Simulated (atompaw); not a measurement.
# PBE PAW (atompaw) dataset for N (Z = 7), non-relativistic all-electron reference.

N (Z = 7), PAW, made with atompaw 4.2.0.5 (PBE, non-relativistic). Core [He], reference 2s2 2p3. Waves: 2s (bound): rc 0.85 bohr; 2s channel at -1 Ry: rc 1.75 bohr; 2p (bound): rc 1.75 bohr; 2p channel at 2.15 Ry: rc 1.75 bohr. Local part: troulliermartins scheme with l = 2 at 0 Ry, radius 1.40 bohr. Core correction: smooth core density matched at 1.70 bohr. Augmentation charge: sinc compensation charge, radius 1.50 bohr; PAW radius 1.75 bohr; waves and projectors: custom polynom gramschmidtortho.

All-electron outer shells of the reference configuration (PBE, non-relativistic, ld1.x):

```
shell  level (eV)  outermost node (bohr)  outermost maximum (bohr)
   2s      -18.56                   0.32                      1.02
   2p       -7.10                      –                      0.98
```

Question: Does this generation succeed?

Answer: No. atompaw 4.2.0.5 stopped with "atompaw: The overlap operator has at least one negative eigenvalue!": the overlap operator built from these waves and projectors is not positive definite.

The atompaw run behind this lasted 0.14 s of wall time on one thread (processor not recorded).
